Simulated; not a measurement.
Reactions of `CNC=CC=O`.

Isolated molecules relaxed with PBE0-D4/def2-TZVP; ΔE leaves out vibrations. CBS: MP2 limit from def2 TZ/QZ plus the TZ coupled-cluster correction, frozen cores. This one scheme is used for every species. Double bonds are as drawn, so ΔE can hold a change between cis and trans. Functionals use def2-TZVPP. B3LYP here is the variant with VWN-RPA as its local correlation; programs differ in this. Triplets are unrestricted, without spin–orbit coupling. For Ga, Li outer-core shells are correlated without core-valence functions, which leaves a few kJ/mol of doubt a bond. Scalar relativity is left out up to krypton. Each species was taken in one conformer, which may not be the lowest.

```tsv
reaction	ωB97M-V (kJ/mol)	ωB97X-V (kJ/mol)	B3LYP-D4 (kJ/mol)	HF/CBS(def2) (kJ/mol)
`CN/C=C/C=O` → `C=COC(=C)N`	61	67	73	69
`CN/C=C/C=O` → `N/C=C/C=O` + `[CH2]` (triplet)	411	421	405	264
`CN/C=C/C=O` → `C/C=N/C(C)=O`	-51	-53	-38	-57
`CN/C=C/C=O` + `[Li][OH]` → `[Li-]1[O]C=CC=[O+]1` + CH₃NH₂	-147	-150	-145	-163
`CN/C=C/C=O` + `[CH3][Al]([OH])[OH]` → `[CH3][Al-]1([OH])[O]C=CC=[O+]1` + CH₃NH₂	-106	-108	-102	-113
`CN/C=C/C=O` + H₂ → `C=CNC` + `C=O`	17	18	26	-6
`CN/C=C/C=O` → `C=C(C)C(N)=O`	-86	-83	-72	-79
`CN/C=C/C=O` + `[CH3][GaH][CH3]` → `[CH3][Ga]([CH3])[CH]=O` + `C=CNC`	56	58	62	60
`CN/C=C/C=O` → `COCCC#N`	15	15	35	1
`CN/C=C/C=O` → `O=C1CCCN1`	-134	-143	-107	-122
```

Question: Give the CCSD(T)/CBS values in the same order. (An estimate is asked.)

Answer: the program gave: 60, 408, -52, -140, -102, 13, -88, 49, 6, -132 kJ/mol.

Largest T1 diagnostic: 0.018, for `[Li-]1[O]C=CC=[O+]1`.

Wall-clock times of runs on species here (2 to 15 atoms): PBE0-D4/def2-TZVPP single point (18 runs), 0.05 to 13 s each on 2 to 4 threads, plus one NVIDIA H100 GPU for one of the runs; PBE0-D4/def2-TZVP vibrational analysis (15 runs), 0.15 s to 3.9 min each on 2 to 4 threads, plus one NVIDIA H100 GPU for one of the runs. They ran on various AMD EPYC, Arm Neoverse and Intel Xeon processors (where recorded). Some hosts and some GPUs were shared, and the program was a development build.
